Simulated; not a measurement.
`C[S][Zn][Cl]` and `C[S][Zn][Br]` differ in one element.

PBE0-D4/def2-TZVP geometries, multiplicity 1. Each molecule was computed in one conformer, which needn't be the lowest.

Scalar relativity is left out up to krypton.

```
                                                                                  property  `C[S][Zn][Cl]`
                                            zero-point energy (PBE0-D4/def2-TZVP) / kJ/mol           105.6
                                          size of the dipole moment (B3LYP/def2-TZVPP) / D            2.14
                                                       LUMO energy (B3LYP/def2-TZVPP) / eV           -1.45
                                                         HOMO energy (PBE/def2-TZVPP) / eV           -5.91
                                                        HOMO energy (PBE0/def2-TZVPP) / eV           -7.08
ideal-gas entropy at 298 K and 1 bar (rigid rotor, harmonic PBE0-D4/def2-TZVP) / J/(mol·K)             350
```

Question: Give the same properties after the change, and the shifts. (An estimate is asked.)

Answer: the program gave:
```
                                                                                  property  `C[S][Zn][Br]`  shift
                                            zero-point energy (PBE0-D4/def2-TZVP) / kJ/mol           104.8   -0.8
                                          size of the dipole moment (B3LYP/def2-TZVPP) / D            1.98  -0.16
                                                       LUMO energy (B3LYP/def2-TZVPP) / eV           -1.53  -0.08
                                                         HOMO energy (PBE/def2-TZVPP) / eV           -5.88   0.03
                                                        HOMO energy (PBE0/def2-TZVPP) / eV           -7.06   0.02
ideal-gas entropy at 298 K and 1 bar (rigid rotor, harmonic PBE0-D4/def2-TZVP) / J/(mol·K)             361     11
```

Dipoles are sizes alone; their direction can turn.

B3LYP here is the variant with VWN-RPA as its local correlation; programs differ in this.

Spin–orbit coupling is left out; it splits and shifts lone-pair levels of the heavy atoms by tenths of an eV.

Positive LUMOs are unbound, so they and the gaps depend on the basis.

Wall times of runs on species here (7 atoms): PBE0-D4/def2-TZVPP single point (2 runs), 2 to 2.1 s each; PBE0-D4/def2-TZVP relaxation (2 runs), 20 to 27 s each; PBE0-D4/def2-TZVP vibrational analysis (2 runs), 54 to 73 s each. They ran on 4 threads of Intel Xeon 6975P-C or Intel Xeon Platinum 8581C. The hosts were shared, and the program was a development build.
